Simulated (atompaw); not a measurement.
**Pseudopotential generation for europium: PAW (atompaw), PBE, scalar-relativistic.**

```
Element                 : Eu (Z = 63)
Generator               : atompaw 4.2.0.5
Type                    : PAW
Functional              : PBE
Relativity              : scalar-relativistic
Frozen core             : [Kr] 4d10
Valence charge          : 17
Reference configuration : 4f7 5s2 5p6 5d0 6s1.75 6p0.25
Partial waves           : 5s (bound): rc 1.90 bohr; 6s (bound): rc 3.00 bohr; 5p (bound): rc 1.95 bohr; 6p (bound): rc 3.00 bohr; 5d (bound, empty): rc 2.35 bohr; 5d channel at 4.25 Ry: rc 3.00 bohr; 4f (bound): rc 1.15 bohr; 4f channel at 0.1 Ry: rc 1.15 bohr
Local potential         : troulliermartins scheme with l = 4 at 0 Ry, radius 2.90 bohr
Core correction         : smooth core density matched at 2.30 bohr
Augmentation charge     : sinc compensation charge, radius 2.85 bohr; PAW radius 3.00 bohr; waves and projectors: custom polynom2 7 10 vanderbiltortho
```

All-electron outer shells of the reference configuration (PBE, scalar-relativistic, ld1.x):

```csv
shell,level (eV),outermost node (bohr),outermost maximum (bohr)
4p,-258.66,0.30,0.55
4d,-135.16,0.27,0.57
5s,-45.02,0.67,1.23
5p,-24.12,0.72,1.41
6s,-3.82,1.67,3.60
4f,-3.06,–,0.60
5d,-1.81,0.82,2.13
6p,-1.36,2.02,4.86
```

What the tests gave:

```
Lowest eigenvalue of the overlap operator                : 0.34 (s channel)
Overlap eigenvalues printed by atompaw (projector basis) : 0.232, 0.328, 0.463, 2.79, 66.5, 3.22e+04, 5.06e+04, 6.57e+07
Share of each valence orbital outside the PAW sphere     : 5s 0 %, 6s 80 %, 5p 2 %, 6p 95 %, 5d 48 %, 4f 1 %
```

A Bessel basis up to 400 Ry misses an occupied level by 0.26 Ry, so cutoffs and ghosts were not judged.

Generation and tests took about 23 s on one core of a shared server CPU.
